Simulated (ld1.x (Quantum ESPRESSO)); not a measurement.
**PBE PAW dataset for americium (Am), scalar-relativistic all-electron reference.**

- Element: Am
- Generator: ld1.x (Quantum ESPRESSO) 7.5
- Type: PAW
- Functional: PBE
- Relativity: scalar-relativistic
- Frozen core: [Xe] 4f14 5d10 5f6
- Valence charge: 11
- Reference configuration: 6s2 6p6 6d1 7s2 7p0
- Partial waves: 6s (bound): rcut 2.60, rcutus 2.85 bohr; 7s (bound): rcut 2.60, rcutus 2.85 bohr; 6p (bound): rcut 2.35, rcutus 2.70 bohr; 7p (bound, empty): rcut 2.35, rcutus 2.70 bohr; 6d (bound): rcut 2.80, rcutus 3.80 bohr; 6d channel at 1.35 Ry: rcut 2.80, rcutus 3.80 bohr
- Local potential: all-electron potential smoothed inside 2.60 bohr (lloc = -2)
- Core correction: Bessel-smoothed model core, default radius (core density twice the valence density)
- Augmentation charge: GAUSS, radius 2.55 bohr

Poles of the logarithmic derivatives, all-electron (AE) and pseudo (PS). s: poles at -4.0, 0.3, 3.9 (AE) and -4.0, 0.3, 3.9 (PS) Ry. p: poles at -1.8, 1.2 (AE) and -1.8, 1.2, 4.6 (PS) Ry. d: poles at 0.1, 2.8 (AE) and 0.1, 2.6 (PS) Ry. Test radius 4.12 bohr.

- Cutoffs needed: 12 Ry and 21 Ry (the cutoffs (Ry, on a coarse ladder) from which the occupation-weighted sum of valence levels, in a spherical-Bessel basis at the reference potential, stays within 10 and 1 mRy of its value at 400 Ry)
- Ghost test: no extra level below or beside the all-electron valence levels (s, p, d, f tested) (spherical-Bessel basis up to 400 Ry, 20 bohr box)
- Configuration tests: test run stopped at test 1 of 7 (negative rho)
- Lowest eigenvalue of the overlap operator: 0.08 (s channel)

Cost: the calculation behind this took 1.6 s (wall time) on one thread (processor not recorded).
